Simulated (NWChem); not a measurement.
|  | SMILES | formula | geometry optimised at |
|---|---|---|---|
| A | O[SiH](OC)N | CH7NO2Si | PBE0/def2-SVP |
| B | C=[CH][Al]([F])[Cl] | C2H3AlClF | PBE-D3(BJ)/def2-SVP |
| C | [NH2][GeH]([NH2])[F] | GeN2H5F | PBE0/def2-SVP |
| D | C#CC(=C)Br | C4H3Br | PBE0/def2-SVP |

Rank by dipole moment, lowest first, as NWChem gives it at PBE/aug-cc-pVDZ. Flexible species stand in one conformer each, which need not be the lowest.

A (0.72 D), D (1.33 D), C (1.98 D), B (2.50 D)
